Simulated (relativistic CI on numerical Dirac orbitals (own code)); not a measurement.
**What each ingredient does to the levels of Ds⁸²⁺**

Base calculation: Dirac-Coulomb-Breit CI, KLI orbitals optimised for each configuration, a model potential for QED, unscaled Slater integrals.

CI space (outside the closed core [Ne]): 3s2 3p6 3d10, 3s2 3p6 3d9 4s, 3s2 3p6 3d9 4p, 3s2 3p6 3d9 4d, 3s2 3p5 3d10 4s, 3s2 3p6 3d9 4f, 3s2 3p6 3d8 4s2, 3s2 3p5 3d10 4p, 3s2 3p6 3d8 4s 4p, 3s2 3p6 3d8 4s 4d, 3s2 3p6 3d9 5s, 3s2 3p6 3d8 4p2, 3s2 3p5 3d10 4d, 3s2 3p5 3d9 4s2, 3s2 3p6 3d9 5p, 3s2 3p5 3d10 4f, 3s2 3p6 3d8 4p 4d, 3s 3p6 3d10 4s, 3s2 3p6 3d9 5d, 3s2 3p5 3d9 4s 4p, 3s2 3p6 3d9 5f, 3s2 3p6 3d9 5g, 3s2 3p6 3d8 4d2, 3s2 3p5 3d9 4s 4d, 3s2 3p5 3d9 4p2, 3s2 3p4 3d10 4s2, 3s 3p6 3d10 4p, 3s2 3p6 3d9 6s, 3s 3p6 3d9 4s2, 3s2 3p5 3d10 5s, 3s2 3p6 3d9 6p, 3s2 3p5 3d9 4p 4d, 3s2 3p6 3d9 6d, 3s2 3p4 3d10 4s 4p, 3s2 3p5 3d10 5p, 3s 3p6 3d10 4d. Levels of other configurations are missing.

Variants: (1) P86 correlation estimate; (2) Breit term removed. Shifts of the energy above 3s2 3p6 3d10 1S_0, in eV, for the lowest level and the first level of each name with at least 55 % of one term (blank where a level changes its place among those of its configuration and J or its character, or is not in the variant):

```
               Level     Base   Δ(1)    Δ(2)
   3s2 3p6 3d10 1S_0     0.00   0.00    0.00
 3s2 3p6 3d9 4s 3D_3  3834.52  +1.53   +3.35
 3s2 3p6 3d9 4s 1D_2  3838.39  +1.53   +3.01
 3s2 3p6 3d9 4s 3D_1  4271.97  +1.53   +9.42
 3s2 3p6 3d9 4s 3D_2  4273.92  +1.53   +9.89
3s2 3p6 3d9 4p 3F°_2  4469.98  +1.59   +3.78
3s2 3p6 3d9 4p 3F°_4  4925.16  +1.59   +5.93
3s2 3p6 3d9 4p 3D°_3  4934.43  +1.59   +5.25
 3s2 3p6 3d9 4d 1P_1  5355.69  +1.76   +9.70
3s2 3p6 3d9 4p 3P°_0  5358.20  +1.59  +11.00
 3s2 3p6 3d9 4d 3G_5  5358.27  +1.76  +10.37
 3s2 3p6 3d9 4d 3D_3  5366.05  +1.76   +9.15
 3s2 3p6 3d9 4d 3F_4  5369.23  +1.76   +9.29
 3s2 3p6 3d9 4d 3P_0  5417.66  +1.76   +7.84
3s2 3p6 3d9 4f 3P°_0  5619.71  +1.12   +7.14
3s2 3p6 3d9 4f 3P°_1  5626.72  +1.12   +8.60
 3s2 3p6 3d9 4d 3G_3  5632.88  +1.76  +14.16
 3s2 3p6 3d9 4d 3D_1  5633.21  +1.76  +13.64
 3s2 3p6 3d9 4d 3F_2  5644.02  +1.76  +13.09
3s2 3p6 3d9 4f 3H°_6  5681.20  +1.12  +12.85
 3s2 3p6 3d9 4d 1S_0  5692.11  +1.77  +11.96
3s2 3p6 3d9 4f 3F°_4  5692.63  +1.12  +11.48
```

At this charge energies of transitions that change n are usually good to better than 1 %, and those within a shell (Δn = 0) to a few per cent.

Ionisation energy from the two ground configurations alone: base 11724.7 eV; P86 correlation estimate 11727.2 eV; Breit term removed 11739.2 eV. The NIST ASD value (theoretical) is 11730 eV.

LS names give the leading component of a level, which can be under half, so a name can repeat, a term be missing and a line seem to break the LS rules.

Timing: 3 timed runs behind this took 1.9 to 3.8 s of wall time each, on one thread (processor not recorded).
